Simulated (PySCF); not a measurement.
Cl3Si, charge +1, singlet, at a GFN2-xTB geometry (a state made from the parent by changing its charge); PySCF with BLYP/6-31G*.

Input for PySCF:
```python
from pyscf import gto, scf, dft

mol = gto.M(
    atom='''
Cl    1.886515   -0.449020   -0.026176
Si   -0.000000   -0.000000   -0.000000
Cl   -1.332436   -1.409159   -0.011368
Cl   -0.554079    1.858179    0.037544
''',
    basis='6-31g*',
    charge=1,
    spin=0,
    verbose=4,
)

mf = dft.RKS(mol)
mf.xc = 'blyp'
mf.conv_tol_grad = 1e-7
mf.kernel()
```

**Question.** What does PySCF print? Leave out banner, timings and long lists.

**Answer.** 
```
PySCF version 2.14.0

[INPUT] verbose = 4
[INPUT] num. atoms = 4
[INPUT] num. electrons = 64
[INPUT] charge = 1
[INPUT] spin (= nelec alpha-beta = 2S) = 0
[INPUT] symmetry False subgroup None
[INPUT] Mole.unit = angstrom
[INPUT] Symbol           X                Y                Z      unit          X                Y                Z       unit  Magmom
[INPUT]  1 Cl     1.886515000000  -0.449020000000  -0.026176000000 AA    3.564996679884  -0.848524824452  -0.049465471037 Bohr   0.0
[INPUT]  2 Si     0.000000000000   0.000000000000   0.000000000000 AA    0.000000000000   0.000000000000   0.000000000000 Bohr   0.0
[INPUT]  3 Cl    -1.332436000000  -1.409159000000  -0.011368000000 AA   -2.517939118511  -2.662924575966  -0.021482406584 Bohr   0.0
[INPUT]  4 Cl    -0.554079000000   1.858179000000   0.037544000000 AA   -1.047057561373   3.511449400418   0.070947877621 Bohr   0.0

nuclear repulsion = 331.402182940875
number of shells = 32
number of NR pGTOs = 204
number of NR cGTOs = 72
basis = 6-31g*
ecp = {}

******** <class 'pyscf.dft.rks.RKS'> ********
method = RKS
initial guess = minao
damping factor = 0
level_shift factor = 0
DIIS = <class 'pyscf.scf.diis.CDIIS'>
diis_start_cycle = 1
diis_space = 8
diis_damp = 0
SCF conv_tol = 1e-09
SCF conv_tol_grad = 1e-07
SCF max_cycles = 50
direct_scf = True
direct_scf_tol = 1e-13
XC library pyscf.dft.libxc version 7.1.2
    S. Lehtola, C. Steigemann, M. J. T. Oliveira, and M. A. L. Marques,  SoftwareX 7, 1–5 (2018)
XC functionals = blyp
    A. D. Becke,  Phys. Rev. A 38, 3098 (1988)
    C. Lee, W. Yang, and R. G. Parr,  Phys. Rev. B 37, 785 (1988)
    B. Miehlich, A. Savin, H. Stoll, and H. Preuss,  Chem. Phys. Lett. 157, 200 (1989)
radial grids:
    Treutler-Ahlrichs [JCP 102, 346 (1995); DOI:10.1063/1.469408] (M4) radial grids

becke partition: Becke, JCP 88, 2547 (1988); DOI:10.1063/1.454033
pruning grids: <function nwchem_prune>
grids dens level: 3
symmetrized grids: False
atomic radii adjust function: <function treutler_atomic_radii_adjust>
small_rho_cutoff = 0
Initial guess from minao.
tot grids = 75824
init E= -1670.73486255509
  HOMO = -0.333930429734802  LUMO = -0.0960494756338771  gap/eV = 6.47307
cycle= 1 E= -1669.71724671659  delta_E= 1.02  |g|= 0.477  |ddm|=  2.5
  HOMO = -0.498355413857027  LUMO = -0.384823234051078  gap/eV = 3.08937
cycle= 2 E= -1669.45591134762  delta_E= 0.261  |g|= 1.06  |ddm|= 1.99
  HOMO = -0.51231431261228  LUMO = -0.336388398166557  gap/eV = 4.78719
cycle= 3 E= -1669.79874225163  delta_E= -0.343  |g|= 0.0301  |ddm|= 1.32
  HOMO = -0.512150070002933  LUMO = -0.334226629964314  gap/eV = 4.84154
cycle= 4 E= -1669.79894131304  delta_E= -0.000199  |g|= 0.0109  |ddm|= 0.0381
  HOMO = -0.511044387684348  LUMO = -0.333406701110981  gap/eV = 4.83377
cycle= 5 E= -1669.7989731381  delta_E= -3.18e-05  |g|= 0.00227  |ddm|= 0.0134
  HOMO = -0.511422800520219  LUMO = -0.333701850761551  gap/eV = 4.83603
cycle= 6 E= -1669.79897465099  delta_E= -1.51e-06  |g|= 0.000286  |ddm|= 0.00348
  HOMO = -0.51140353980567  LUMO = -0.333654052748899  gap/eV = 4.83681
cycle= 7 E= -1669.79897468116  delta_E= -3.02e-08  |g|= 5.28e-06  |ddm|= 0.000443
  HOMO = -0.511403763840075  LUMO = -0.333654192410317  gap/eV = 4.83681
cycle= 8 E= -1669.79897468116  delta_E= 8.41e-12  |g|= 3e-06  |ddm|= 9.18e-06
  HOMO = -0.511403748312553  LUMO = -0.333654168316026  gap/eV = 4.83681
cycle= 9 E= -1669.79897468117  delta_E= -1.55e-11  |g|= 8.57e-07  |ddm|= 5.78e-06
  HOMO = -0.511403727983882  LUMO = -0.333654136625244  gap/eV = 4.83681
cycle= 10 E= -1669.79897468117  delta_E= 1.82e-12  |g|= 1.25e-08  |ddm|= 1.3e-06
  HOMO = -0.511403730379298  LUMO = -0.333654136793896  gap/eV = 4.83681
Extra cycle  E= -1669.79897468117  delta_E= -4.09e-12  |g|= 2.02e-08  |ddm|= 4.52e-08
converged SCF energy = -1669.79897468117
```
